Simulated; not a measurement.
Values are calculated unless marked as measured or tabulated.
Species: the nobelium ion No2+. Configuration: [Rn] 5f14.

Code: a radial shooting solver on a logarithmic mesh with Libxc functionals. Model: non-relativistic Kohn-Sham, exchange-only B88, spin-polarised, spherical densities, point nucleus; relativity is left out, which matters for an element this heavy.

Energy parts (Ry):
| part | energy |
|---|---|
| total | -65578.7432 |
| kinetic | 65578.7432 |
| electron-nucleus | -155603.6364 |
| Hartree | 25469.9838 |
| exchange | -1023.8337 |

Orbitals (lengths in bohr, moments of r in powers of bohr):
orbital  occ.  eigenvalue (Ry)   <1/r>
1s          2        -9149.030   101.4
2s          2        -1620.338   24.16
2p          6        -1573.282   24.22
3s          2        -422.1823   9.603
3p          6        -398.6068   9.575
3d         10        -354.5254   9.540
4s          2        -112.1889   4.441
4p          6        -100.8961   4.371
4d         10        -79.72236   4.236
4f         14        -50.05108   4.036
5s          2        -24.88205   2.125
5p          6        -20.22242   2.037
5d         10        -11.91409   1.839
5f         14         -2.02017   1.365
6s          2         -3.83559  0.8651
6p          6         -2.59367  0.7571

The highest occupied level is 5f at -27.486 eV. Virial ratio -V/T = 2.00000. The electron density at the nucleus is 7.686e+05 e/bohr^3. Summed over all electrons, <r^2> = 53.67 bohr^2, which gives a Langevin (diamagnetic) susceptibility term of -42.5 x 10^-6 cm^3/mol. The density falls to 0.001 e/bohr^3 at r = 3.50 bohr.

Time and hardware: the calculation behind this took 0.48 s of wall time on one thread (processor not recorded).
